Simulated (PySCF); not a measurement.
## Finite-field polarisability of Zr²⁺ (zirconium, charge +2)

[Kr] 4d2, high-spin 3F determinant. All numbers are calculated (PySCF 2.14, a scalar-relativistic core potential, in aug-cc-pwCVDZ-PP with ECP28MDF (6s6p5d3f, 70 functions)). Frozen: 4s2 4p6. Energy changes in a uniform field (μhartree):

```
axis  F (au)        HF       MP2      CCSD   CCSD(T)
   x  0.0042   -98.998   -99.471   -99.971   -99.971
   x  0.0084  -396.551  -398.473  -400.533  -400.533
   y  0.0042   -98.998   -99.471   -99.971   -99.971
   y  0.0084  -396.551  -398.473  -400.533  -400.533
   z  0.0042   -99.063   -99.536  -100.034  -100.034
   z  0.0084  -397.587  -399.512  -401.548  -401.548
```

Task: Derive α along x at CCSD(T) from the two fields.

Result: With ΔE = −αF²/2 − γF⁴/24, α = −(16 ΔE(F) − ΔE(2F))/(6F²) = 11.33 bohr³.

Task: And the mean polarisability at each level?

Result: HF 11.22, MP2 11.27, CCSD 11.33, CCSD(T) 11.33 bohr³.

A double-zeta set is small for polarisabilities.
